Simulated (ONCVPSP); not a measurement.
## Plane-wave convergence, ONCV potential for copper

copper, optimised norm-conserving Vanderbilt (ONCV), made with ONCVPSP 4.0.1 (PBE, scalar-relativistic). Core [Ar], reference 3d10 4s0.5 4p0.5. Waves: 4s: rc 2.50 bohr, ncon 4, nbas 8, qcut 2.7 1/bohr, 3 projectors, debl 2.2 Ha; 4p: rc 3.05 bohr, ncon 3, nbas 7, qcut 3.1 1/bohr, 2 projectors, debl 3.3 Ha; 3d: rc 1.00 bohr, ncon 3, nbas 8, qcut 12.8 1/bohr, 1 projector. Local part: polynomial inside 0.70 bohr (lpopt 5, dvloc0 0 Ha). Core correction: none.

For each optimised wave give the share of its norm inside rc, the residual kinetic energy above qcut (Ha) and the cutoffs (Ha) for errors of 10, 1, 0.1 and 0.01 mHa per electron.

```csv
wave,norm inside rc,residual KE,10 mHa,1 mHa,0.1 mHa,0.01 mHa
4s,0.441,1.2e-03,1.9,4.0,23.0,28.9
s projector 2,0.183,9.7e-02,8.0,30.3,37.2,43.2
s projector 3,0.183,2.9e-01,11.6,28.5,44.2,53.8
4p,0.229,2.2e-06,0.7,1.3,1.9,3.6
p projector 2,0.157,1.7e-02,5.6,20.3,32.0,67.1
3d,0.600,1.7e-04,63.0,73.6,106.9,423.5
```

The occupied waves need 74 Ha and 107 Ha for 1 and 0.1 mHa. Note: ghosts flagged at negative energy: s at -92.8 eV; GHOST(+) flagged for p at 28.2 eV. A true bound ghost makes a file unfit for plane-wave use. 2 of 4 tests not solved or not reliable.

Run time: the ONCVPSP run behind this took 3.5 s of wall time on one thread (processor not recorded).
